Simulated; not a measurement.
Reactions of CH5BInN (`[InH2][B]1CN1`).

Program: an electronic-structure code. Geometries: PBE0-D4/def2-TZVP. ΔE: electronic, gas phase. CCSD(T)/CBS adds triple-zeta CCSD(T) − MP2 to the extrapolated MP2 energy (def2 sets, frozen cores). This one scheme is used for every species, atoms too. DFT in def2-TZVPP. No spin–orbit coupling; open shells (•) take unrestricted orbitals. Spin–orbit coupling would lower the free atoms: a little for B, C; strongly for In. Elements past krypton have def2 core potentials. For Br, Ge, In outer-core shells are correlated without core-valence functions, so the limit isn't a true one: a few kJ/mol of doubt a bond, and 10 to 20 or more in all where bonds break to atoms. Scalar relativity is left out up to krypton. Each species was taken in one conformer, which may not be the lowest. Close contacts that the SMILES don't draw, and that count in the energies: In···N 2.39 Å in `N[SiH2][NH][InH2]`.

| reaction | MP2/CBS(def2) (kJ/mol) | CCSD(T)/def2-SVP (kJ/mol) | B97M-V (kJ/mol) | CCSD(T)/CBS(def2) (kJ/mol) |
| --- | --- | --- | --- | --- |
| `[InH2][B]1CN1` + HBr → `BrB1CN1` + `[InH3]` | -55 | -60 | -71 | -53 |
| `[InH2][B]1CN1` → B• + C• + 5 H• + In• + N• | 2905 | 2720 | 2910 | 2873 |
| `[InH2][B]1CN1` + `CNC` → `C[N](C)[InH2]` + `B1CN1` | -21 | -15 | -13 | -17 |
| `[InH2][B]1CN1` + `CCO` → `CC[O][InH2]` + `B1CN1` | -30 | -27 | -33 | -28 |
| `[InH2][B]1CN1` + H₂O → `OB1CN1` + `[InH3]` | -73 | -108 | -110 | -77 |
| `[InH2][B]1CN1` + `N[SiH2]N` → `N[SiH2][NH][InH2]` + `B1CN1` | -56 | -65 | -46 | -53 |
| `[InH2][B]1CN1` + H₂ → `B1CN1` + `[InH3]` | 4 | -15 | -22 | -3 |
| `[InH2][B]1CN1` + H–F → `FB1CN1` + `[InH3]` | -81 | -119 | -124 | -87 |
| `[InH2][B]1CN1` + `C[NH][GeH3]` → `C[N]([GeH3])[InH2]` + `B1CN1` | -35 | -28 | -23 | -30 |
| `[InH2][B]1CN1` + CH₄ → `CB1CN1` + `[InH3]` | 19 | 8 | -4 | 16 |

Largest T1 diagnostic: 0.017, for `C[N](C)[InH2]`.

Wall-clock times of runs on species here (2 to 12 atoms): CCSD(T)/def2-SVP single point (20 runs), 0.1 to 11 s each on 2 to 4 threads, plus one NVIDIA H100 GPU for one of the runs; PBE0-D4/def2-TZVP vibrational analysis (20 runs), 0.15 s to 5.3 min each on 2 to 4 threads, plus one NVIDIA H100 GPU for one of the runs. They ran on various AMD EPYC, Arm Neoverse and Intel Xeon processors (where recorded). Some hosts and some GPUs were shared, so the times are rough. The program was a development build.
